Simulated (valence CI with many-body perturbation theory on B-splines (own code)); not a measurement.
The numbers below are computed, except where a source is named.
Cd7+: what the settings do

Method: relativistic CI+MBPT: five valence electrons over a frozen Dirac-Fock core [Kr], a basis of 6 s, 6 p, 5 d, 5 f, 1 g functions for each j, with the one-electron correlation potential Σ1, the two-electron term Σ2, the three-electron term Σ3, Breit, model QED; selected CI, second order for the rest, scaled by the run's own slope (own B-spline code, finite nucleus).

No measured spectrum was set against this ion. As an estimate, terms of the open shell hold to 2 to 4 % of their energy, and close levels can change places; different configurations can be misplaced against each other by 1,000 to 8,000 cm⁻¹. Among the levels kept, up to 490 cm⁻¹ of a level comes from second order outside the variational space, and about a tenth of that is noise between levels of different J, which matters for small intervals. Only levels of the ground parity were solved; by the run's estimate the other parity begins above the list, which can be wrong where configurations are misplaced.

The reference run has the lowest level 4d⁵ ⁶S_5/2 and an ionisation energy of 130.477 eV. Its largest variational space holds 9991 state functions.

Names give the largest LS component (configuration and term), which can be under half, so a name can repeat, a term be missing and a line seem to break the LS rules; names also repeat where a configuration has a term twice. Letters in brackets count levels of one name in rising energy.

Changed runs:
A. screening of Σ1 on → off
B. correlating orbitals by l 3 3 3 3 1 → 5 2 5 1 1; QED terms on → off
C. scale of Σ1 1 → 0; scale of Σ2 1 → 0; three-electron term on → off
D. box radius (bohr) 13.131 → 1.89 (bad on purpose)

Excitation energies of the reference run in cm⁻¹, and shifts in cm⁻¹:

```
                 Level  Reference       A        B       C
            4d⁵ ⁴G_5/2      31109     -24     +250   +3333
            4d⁵ ⁴G_7/2      32432    +6.7     +227   +3422
           4d⁵ ⁴G_11/2      32815     +13     +229   +3424
            4d⁵ ⁴G_9/2      33122     +19     +220   +3366
            4d⁵ ⁴P_5/2      34608     -22     +238   +2014
        4d⁵ ⁴P_3/2 [a]      35783     -22     +236   +1646
            4d⁵ ⁴P_1/2      37832    -4.3     +233   +1119
            4d⁵ ⁴D_7/2      39576     +13     +196   +2919
            4d⁵ ⁴D_1/2      42551     +37     +205   +1929
            4d⁵ ⁴D_5/2      43091     +24     +228   +1813
        4d⁵ ⁴P_3/2 [b]      43908     +44     +214   +1465
           4d⁵ ²I_11/2      46551     +16     +381   +5721
Ionisation energy (eV)    130.477  +0.151  -0.0017  -3.221
```

Run D: It gave no result. The program said: "need at least one array to concatenate".

Run times: 5 timed runs behind this (1 unconverged or failed) lasted 23 to 98 s of wall time each (median 87 s), on one thread of Intel Xeon Platinum 8375C (Ice Lake). The hosts were shared with other jobs, which can slow a run.
